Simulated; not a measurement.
Ideal-gas functions of `FBBr` at 800 K and 1 bar, from a frequency run at PBE0-D4/def2-TZVP.

Molar mass 110.72 g/mol, point group Cs (symmetry number 1), electronic degeneracy 1, moments of inertia 8.495, 135.703, 144.198 u Å². Harmonic wavenumbers (cm⁻¹, unscaled): 330, 694, 825, 1086, 1329, 2686.

Use S(trans) = R[1.5 ln M + 2.5 ln T − 1.1517]; rotational temperatures θ = 24.2544 K / I; S(rot) = R[ln(√π/σ · √(T³/θAθBθC)) + 1.5]; for each mode x = 1.438777 ν̃/T, S = R[x/(eˣ − 1) − ln(1 − e⁻ˣ)] and H = RT x/(eˣ − 1); 1 cm⁻¹ = 0.0119627 kJ/mol; R = 8.31446 J/(mol·K).

Question: By hand: the entropy, in J/(mol·K).

Answer: Translation 188.1. Rotation: θ = 2.8551, 0.1787, 0.1682 K, giving 110.8. Vibration, mode by mode: 12.77, 6.99, 5.76, 3.96, 2.80, 0.39, in all 32.7. Electronic 0.0. Sum 331.6 J/(mol·K).

Question: By hand: H − E and G − E in kJ/mol, counted from the electronic energy.

Answer: Zero-point energy ½ × 6950 × 0.0119627 = 41.6; thermal vibration 15.1; translation, rotation and pV give 4 RT = 26.6. H − E = 83.3 kJ/mol, and G − E = 83.3 − 800 × 331.6/1000 = -182.0 kJ/mol.

Vibration gives 10 % of the entropy.

Wall-clock times of runs on this molecule (4 atoms): PBE0-D4/def2-TZVP relaxation, 22 s; PBE0-D4/def2-TZVP vibrational analysis, 65 s. They ran on 2 threads (processor not recorded). The program was a development build.
